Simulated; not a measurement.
Task: Predict a relaxed structure of Ag(IH)I (C3H4AgIN2), charge 0, singlet, at PBE-D4/def2-SVP.

Result: 
```xyz
11

Ag   -0.401   -2.620    0.014
C    -0.088   -0.575    0.002
C    -0.288    1.664   -0.437
C     0.773    1.507    0.418
I    -0.793   -5.184    0.030
N    -0.783    0.390   -0.665
N     0.865    0.145    0.662
H    -1.580    0.168   -1.263
H    -0.717    2.564   -0.887
H     1.453    2.241    0.860
H     1.559   -0.299    1.264
```
Point group C2v (tolerance 0.1 Å). The metal has 2 neighbours: C 2.07 Å, I 2.59 Å. This is one stationary point.

In the def2 sets Ag, I take a core potential; there is no spin–orbit coupling.

Cost: the PBE-D4/def2-SVP relaxation behind this (11 atoms in its input) took 4.6 s of wall time on 4 threads of Intel Xeon 6975P-C. The host was shared with other jobs. The program was a development build.
